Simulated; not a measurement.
A set of 12 reactions (hydrogenolysis), with CCSD(T)/CBS values in kJ/mol:

| reaction | ΔE |
| --- | --- |
| `FBC[SiH3]` + H₂ → `BC[SiH3]` + H–F | 125.3 |
| `[Cl][SnH2][Si](Cl)(Cl)Cl` + H₂ → `Cl[Si](Cl)(Cl)[SnH3]` + HCl | 70.6 |
| `CC(Cl)CF` + H₂ → `CC(C)Cl` + H–F | -107.8 |
| `ClC=C1C=C1` + H₂ → `C=C1C=C1` + HCl | -80.4 |
| `FC(F)(F)C(Cl)Cl` + H₂ → `ClCCl` + `FC(F)F` | -60.8 |
| `C#C[SiH2][CH](F)[AlH2]` + H₂ → `C#C[SiH3]` + `F[CH2][AlH2]` | -3.4 |
| `C[N](C)[In]([F])[SH]` + H₂ → `C[N](C)[InH][SH]` + H–F | 37.5 |
| `BN[SiH2]OC` + H₂ → `BN[SiH3]` + CH₃OH | 86.2 |
| `OC[SiH2][SiH2]O` + H₂ → `OC[SiH2][SiH3]` + H₂O | 55.1 |
| `CO[Si](N)(F)Cl` + H₂ → `CO[SiH](N)Cl` + H–F | 136.1 |
| `F[SiH]1C=C1` + H₂ → `C1=C[SiH2]1` + H–F | 118.7 |
| `FC[N]1[CH2][AlH]1` + H₂ → `C[N]1[CH2][AlH]1` + H–F | -73.0 |

Program: an electronic-structure code. Geometries: PBE0-D4/def2-TZVP. ΔE: electronic, gas phase. CCSD(T)/CBS is the MP2 limit (def2-TZVPP, def2-QZVPP) plus CCSD(T) − MP2 in def2-TZVPP, frozen cores. This one scheme is used for every species. DFT in def2-TZVPP. B3LYP here is the variant with VWN-RPA as its local correlation; programs differ in this. Elements past krypton have def2 core potentials. For In, Sn outer-core shells are correlated without core-valence functions, which leaves a few kJ/mol of doubt a bond. One conformer a species, not always the lowest.

Q: Give the mean, mean absolute and largest difference (level minus CCSD(T)/CBS, kJ/mol) for: PBE0-D4, B3LYP-D4, ωB97M-V, B2PLYP, PBE, r2SCAN, B3LYP, SCS-MP2/def2-TZVPP, CCSD/def2-TZVPP, CCSD(T)/def2-TZVPP, HF/def2-QZVPP, SCS-MP2/def2-QZVPP, HF/CBS(def2), MP2/CBS(def2). (An estimate is asked.)

A: The calculation gave: 
| level | mean | mean absolute | largest |
| --- | --- | --- | --- |
| PBE0-D4 | -1.5 | 5.3 | -7.8 |
| B3LYP-D4 | 3.4 | 5.2 | 12.9 |
| ωB97M-V | 3.7 | 4.5 | 11.7 |
| B2PLYP | -0.2 | 5.8 | -15.8 |
| PBE | -1.6 | 7.2 | -13.8 |
| r2SCAN | 6.8 | 6.9 | 14.7 |
| B3LYP | -2.7 | 8.5 | -25.8 |
| SCS-MP2/def2-TZVPP | 0.0 | 3.1 | -9.1 |
| CCSD/def2-TZVPP | -5.0 | 5.5 | -14.1 |
| CCSD(T)/def2-TZVPP | -1.8 | 3.3 | -11.0 |
| HF/def2-QZVPP | -8.0 | 12.5 | -51.3 |
| SCS-MP2/def2-QZVPP | 1.0 | 3.1 | -7.7 |
| HF/CBS(def2) | -8.0 | 12.4 | -51.3 |
| MP2/CBS(def2) | 3.3 | 5.1 | 9.7 |

The largest T1 diagnostic in the set is 0.015, for `C[N](C)[InH][SH]` (customary mark 0.02).

CCSD(T)/CBS is a level of theory with its own doubt, and the functionals carry their triple-zeta basis error, so these figures describe this set and don't rank the functionals.

Wall-clock times of runs on species here (2 to 13 atoms): PBE0-D4/def2-TZVPP single point (31 runs), 0.05 to 12 s each on 2 to 4 threads, plus one NVIDIA H100 GPU for 3 of the runs; wB97M-V/def2-TZVPP single point (31 runs), 0.15 to 31 s each on 2 to 4 threads, plus one NVIDIA H100 GPU for 3 of the runs; MP2/def2-QZVPP single point (23 runs), 4 to 44 s each on 2 to 4 threads, plus one NVIDIA H100 GPU for 2 of the runs; PBE0-D4/def2-TZVP vibrational analysis (24 runs), 0.15 s to 6.9 min each on 2 to 4 threads. They ran on various AMD EPYC, Arm Neoverse and Intel Xeon processors (where recorded). Some hosts and some GPUs were shared with other jobs. The program was a development build.
